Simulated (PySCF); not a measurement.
C4H5ClSi, SMILES C#C[SiH2]C(=C)Cl. Heavy atoms are numbered as in [CH:1]#[C:2][SiH2:3][C:4](=[CH2:5])[Cl:6]. Hydrogens are named by the atom that carries them.

The structure is a stationary point at PBE-D3(BJ)/def2-SVP. This is a generated structure with no PubChem entry under its InChIKey; it may be hypothetical. One conformer was computed; it need not be the lowest.

All values below come from HF/def2-TZVP in PySCF.

Atomic charges (e), one atom of each kind:

```
atom        Löwdin  meta-Löwdin
----------  ------  -----------
C1 (CH)      -0.08        -0.14
C2           -0.22        -0.34
Si3 (SiH2)    0.37         0.82
C4           -0.55        -0.22
C5 (CH2)     -0.19        -0.20
Cl6           0.33        -0.10
H on C1       0.13         0.18
H on Si3     -0.03        -0.13
H on C5       0.13         0.12
```

Computed Mayer and Wiberg (Löwdin basis) orders of the bonds:
```csv
bond,Mayer,Wiberg
C1–C2,2.85,3.01
C2–Si3,0.90,1.12
Si3–C4,0.94,1.05
C4–C5,1.88,2.17
C4–Cl6,0.98,1.59
```
